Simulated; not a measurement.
V III, configuration [Ar] 3d2.75 4d0.25 (fractional occupations, a model configuration).

All-electron calculation, non-relativistic Kohn-Sham, PBEsol, spin-polarised, spherical densities, point nucleus; open shells are filled with parallel spins first. Program: a radial shooting solver on a logarithmic mesh with Libxc functionals.

Energy parts (hartree):
| part | energy |
|---|---|
| total | -941.70715 |
| kinetic | 940.81959 |
| electron-nucleus | -2219.33605 |
| Hartree | 380.24760 |
| exchange-correlation | -43.43830 |

Orbitals (lengths in bohr, moments of r in powers of bohr; <r^-3> diverges for s and p1/2; r(max) is where P^2 peaks):
\begin{tabular}{lrrrrr}
orbital & occ. & eigenvalue (hartree) & <r^4> & r(max) & <r^-3> \\ \hline
1s up & 1 & -196.1798 & 0.00009331 & 0.04414 & - \\
1s down & 1 & -196.1804 & 0.00009331 & 0.04414 & - \\
2s up & 1 & -22.54846 & 0.02305 & 0.2584 & - \\
2s down & 1 & -22.50960 & 0.02290 & 0.2582 & - \\
2p up & 3 & -19.13439 & 0.01791 & 0.2092 & 301.3 \\
2p down & 3 & -19.10496 & 0.01776 & 0.2090 & 302.1 \\
3s up & 1 & -3.26690 & 1.778 & 0.8260 & - \\
3s down & 1 & -3.16299 & 1.791 & 0.8264 & - \\
3p up & 3 & -2.34008 & 2.517 & 0.8466 & 35.95 \\
3p down & 3 & -2.23698 & 2.558 & 0.8473 & 35.68 \\
3d up & 2.75 & -0.90209 & 9.372 & 0.8752 & 2.915 \\
3d down & 0 & -0.80307 & 10.39 & 0.8808 & 2.850 \\
4d up & 0.25 & -0.29241 & 1069 & 4.365 & 0.2704 \\
\end{tabular}

The highest occupied level is 4d up at -7.957 eV. The configuration is held as typed, so some empty levels lie below it. The density falls to 0.001 e/bohr^3 at r = 3.18 bohr. The spin density at the nucleus is -0.6128 e/bohr^3 (1s -0.0071, 2s -0.8629, 3s 0.2572), a Fermi contact field of -32.1 T. The electron density at the nucleus is 8163 e/bohr^3. Spin moment in Bohr magnetons: 3. Summed over all electrons, <r^2> = 22.35 bohr^2, which gives a Langevin (diamagnetic) susceptibility term of -17.7 x 10^-6 cm^3/mol. Virial ratio -V/T = 2.00094.

The run behind this took 0.18 s of wall time on one thread (processor not recorded).
